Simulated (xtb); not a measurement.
xtb input (GFN-FF):

```bash
xtb mol.xyz --gfnff --opt tight --chrg 0 --uhf 2
```
mol.xyz:
```
3

Ta     0.65967430    -0.24623403     0.01176553
O      1.36412049     0.04232104    -1.52187224
Br    -1.68769108     0.50390045     0.32331699
```

Output:

```
           -------------------------------------------------
          |                Calculation Setup                |
           -------------------------------------------------

          ==================== Thresholds ====================
          CN  :   150.00000
          rep :   500.00000
          disp:  2500.00000
          HB1 :   250.00000
          HB2 :   450.00000

          Pauling EN used:
          Z : 8  EN :  3.44
          Z :35  EN :  2.96
          Z :73  EN :  1.50
          electric field strengths (au): 0.000

           -------------------------------------------------
          |           Force Field Initialization            |
           -------------------------------------------------

          distances ...
          ----------------------------------------
          generating topology and atomic info file ...
          pair mat ...
          computing topology distances matrix with Floyd-Warshall algo ...
          making topology EEQ charges ...
          #fragments for EEQ constrain: 1
          ----------------------------------------
          generating topology and atomic info file ...
          pair mat ...
          computing topology distances matrix with Floyd-Warshall algo ...
          making topology EEQ charges ...
          #fragments for EEQ constrain: 1
          rings ...
          # BATM   0
          # H in HB   0
          doing iterative Hueckel for 1 subsystem(s) ...

  atom   neighbors  erfCN metchar sp-hybrid imet pi  qest     coordinates
    1  Ta      2    1.92   0.02         1    2    0   0.387    1.246604   -0.465315    0.022234
    2  O       1    0.98   0.00         2    0    0  -0.365    2.577814    0.079975   -2.875922
    3  Br      1    0.97   0.00         0    0    0  -0.022   -3.189274    0.952234    0.610981

          #atoms :   3
          #bonds :   2
          #angl  :   1
          #tors  :   0
          #nmol  :   1
          #optfrag :   1
           -------------------------------------------------
          |                   G F N - F F                   |
          |          A general generic force-field          |
          |                  Version 1.0.3                  |
           -------------------------------------------------
          Number of HB bonds (bound hydrogen)     0
          Number of HB bonds (unbound hydrogen)   0
          Number of XB bonds                      0

 E+G (total)                   0 d,  0 h,  0 min,  0.000 sec
[...]
     iter. time                 ...        0 min,  0.000 sec
 * total energy  :    -0.3924650 Eh     change       -0.4523443E-07 Eh
   gradient norm :     0.0000105 Eh/α   predicted    -0.2779211E-07 ( -38.56%)
   displ. norm   :     0.0005627 α      lambda       -0.2083611E-08
   maximum displ.:     0.0003648 α      in ANC's #3, #2, #1, ...

   *** GEOMETRY OPTIMIZATION CONVERGED AFTER 16 ITERATIONS ***

------------------------------------------------------------------------
 total energy gain   :        -0.0140811 Eh       -8.8360 kcal/mol
 total RMSD          :         1.0213255 a0        0.5405 Å
 total power (kW/mol):        -2.3106224 (step)********** (real)
------------------------------------------------------------------------

 ANCopt (total)                0 d,  0 h,  0 min,  0.001 sec
 optimizer setup                ...        0 min,  0.000 sec (  5.457%)
 model hessian                  ...        0 min,  0.000 sec (  9.289%)
 ANC generation                 ...        0 min,  0.000 sec (  7.448%)
 coordinate transformation      ...        0 min,  0.000 sec (  2.572%)
 single point calculation       ...        0 min,  0.000 sec ( 17.505%)
 optimization log               ...        0 min,  0.000 sec ( 14.991%)
 hessian update                 ...        0 min,  0.000 sec (  2.239%)
 rational function              ...        0 min,  0.000 sec ( 15.290%)

================
 final structure:
================
3
 xtb: 6.7.1 (edcfbbe)
Ta           0.26858037827904        0.07328231344493       -0.48173475593312
O            1.80013755468438       -0.18706038509789       -1.32728723327367
Br          -1.73261422296342        0.41376553165295        0.62223226920680

 Bond Distances (Angstroems)
 ---------------------------
Ta1-O2=1.7687        Ta1-Br3=2.3107       O2-Ta1=1.7687        Br3-Ta1=2.3107
 Ta O  Rav=1.7687 sigma=0.0000  Rmin=1.7687  Rmax=1.7687     1
 Ta Br Rav=2.3107 sigma=0.0000  Rmin=2.3107  Rmax=2.3107     1

 selected bond angles (degree)
 --------------------
Br3-Ta1-O2=179.98

 selected dihedral angles (degree)
 ---------------------------------

           -------------------------------------------------
          |                Final Singlepoint                |
           -------------------------------------------------
         :::::::::::::::::::::::::::::::::::::::::::::::::::::
         ::                     SUMMARY                     ::
         :::::::::::::::::::::::::::::::::::::::::::::::::::::
         :: total energy              -0.392464982040 Eh    ::
         :: gradient norm              0.000010460291 Eh/a0 ::
         ::.................................................::
         :: bond energy               -0.295377273761 Eh    ::
         :: angle energy               0.000000000400 Eh    ::
         :: torsion energy             0.000000000000 Eh    ::
         :: repulsion energy           0.014492943413 Eh    ::
         :: electrostat energy        -0.110473977523 Eh    ::
         :: dispersion energy         -0.001106674569 Eh    ::
         :: HB energy                  0.000000000000 Eh    ::
         :: XB energy                  0.000000000000 Eh    ::
         :: bonded atm energy          0.000000000000 Eh    ::
         :: external energy            0.000000000000 Eh    ::
         :: add. restraining           0.000000000000 Eh    ::
         :: total charge               0.000000000000 e     ::
         :::::::::::::::::::::::::::::::::::::::::::::::::::::

           -------------------------------------------------
          |                Property Printout                |
           -------------------------------------------------

molecular dipole:
                 x           y           z       tot (Debye)
 q only:       -0.941       0.160       0.519       2.761
           -------------------------------------------------
          |                Geometry Summary                 |
           -------------------------------------------------

      molecular mass/u    :      276.8508083
   center of mass at/Å    :       -0.2204863       0.1565058      -0.2119775
  moments of inertia/u·Å² :        0.4775962E-05   0.3884112E+03   0.3884112E+03
rotational constants/cm⁻¹ :        0.3529683E+07   0.4340151E-01   0.4340151E-01

 * 1 selected distances

     #   Z          #   Z                                           value/Å
     1  73 Ta       3  35 Br                                      2.3107256 (max)

 * 1 distinct bonds (by element types)

   Z      Z             #   av. dist./Å        max./Å        min./Å
  35 Br  73 Ta          1     2.3107256     2.3107256     2.3107256

optimized geometry written to: xtbopt.xyz

           -------------------------------------------------
          | TOTAL ENERGY               -0.392464982040 Eh   |
          | GRADIENT NORM               0.000010460291 Eh/α |
           -------------------------------------------------
########################################################################
[WARNING] Runtime exception occurred
-1- gfnff_setup: Could not read topology file.
########################################################################

------------------------------------------------------------------------
------------------------------------------------------------------------
 total:
 SCF:
 ANC optimizer:
Note: The following floating-point exceptions are signalling: IEEE_UNDERFLOW_FLAG IEEE_DENORMAL
normal termination of xtb
```
